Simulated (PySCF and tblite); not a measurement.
Values are calculated unless marked as measured or tabulated.
System: C₅H₁₀BNSi, numbered as in [NH2:1][B:2]1[CH:3]=[CH:4][CH2:5][SiH2:6][CH:7]=[CH:8]1.

For the inversion of the 7-membered ring (2–3–4–5–6–7–8): electronic barrier 4.61 kcal/mol, zero-point change -0.23 kcal/mol, thermal and entropy terms at 250 K a further 0.30 kcal/mol (symmetry numbers apart). The minimum is C1, the saddle C1. Geometries: GFN2-xTB; energies: PBE/pcSseg-1 + D3(BJ), IEF-PCM dimethylsulfoxide; zero-point and thermal terms from GFN2-xTB harmonic modes (soft modes blended into free rotors). Rate constants are transition-state-theory values, counting equivalent paths, without tunnelling. Run with tblite and PySCF.

(1) How many equivalent paths lead out of the minimum?

(2) Work out the rate at 250 K.

Answers

(1) 2: the symmetry number of the minimum is 1, that of the saddle displaced along its mode 1, and since the end is the start again or its mirror image, the same path run backwards is a second way out.

(2) ΔG‡ = 4.68 kcal/mol; k_B T/h = 5.2×10¹² s⁻¹; exp(−ΔG‡/RT) = 8.1×10⁻⁵; times 2 gives k = 8.4×10⁸ s⁻¹. Wigner's tunnelling factor for the 96i cm⁻¹ mode would be 1.01.

Run time: the run behind this (18 atoms in its input) took 79 s (wall time) on one thread of Intel Xeon Platinum 8488C, with a peak memory of 0.9 GiB. The host was shared with other jobs.
